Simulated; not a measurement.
`C=COCCCC` + `[CH3][Al]([F])[F]` → `C=C[CH2][Al]([F])[F]` + `CCCCO`  (formal exchange of groups at a C–O bond)

Program: an electronic-structure code. Geometries: PBE0-D4/def2-TZVP. ΔE: electronic, gas phase. CBS: MP2 limit from def2 TZ/QZ plus the TZ coupled-cluster correction, frozen cores. DFT in def2-TZVPP. Each species was taken in one conformer, which may not be the lowest.

```json
{"level": "PBE0-D4", "ΔE (kcal/mol)": "0.2"}
{"level": "ωB97X-V", "ΔE (kcal/mol)": "1.3"}
{"level": "HF/def2-TZVPP", "ΔE (kcal/mol)": "1.6"}
{"level": "MP2/def2-TZVPP", "ΔE (kcal/mol)": "-0.1"}
{"level": "SCS-MP2/def2-TZVPP", "ΔE (kcal/mol)": "0.4"}
{"level": "CCSD/def2-TZVPP", "ΔE (kcal/mol)": "0.5"}
{"level": "MP2/CBS(def2)", "ΔE (kcal/mol)": "-0.6"}
{"level": "CCSD/CBS(def2)", "ΔE (kcal/mol)": "-0.1"}
```

Q: What does CCSD(T)/CBS give? (An estimate is asked.)

A: the program gave: 0.0 kcal/mol. The listed levels differ from it by 0.2, 1.3, 1.6, -0.1, 0.4, 0.5, -0.6, -0.1 kcal/mol.

Largest T1 diagnostic among the species: 0.012.

From PBE to PBE0 (25 % exact exchange), in def2-TZVPP and without D4, ΔE moves by −1.0 kcal/mol. In def2-TZVPP, CCSD(T) changes the Hartree–Fock value by −1.1 kcal/mol (the triples alone add +0.1 kcal/mol) and MP2 changes it by −1.7 kcal/mol.

CCSD(T)/CBS has its own doubt, a few kJ/mol and more with outer-core shells, so smaller differences from it don't rank the levels.

Wall times of runs on species here (7 to 19 atoms): PBE0-D4/def2-TZVPP single point (4 runs), 1.9 to 14 s each on 2 to 4 threads, plus one NVIDIA H100 GPU for one of the runs; PBE0-D4/def2-TZVP vibrational analysis (3 runs), 55 s to 3.7 min each on 2 to 4 threads. They ran on various AMD EPYC and Arm Neoverse processors (where recorded). Some hosts and some GPUs were shared, so the times are rough. The program was a development build.
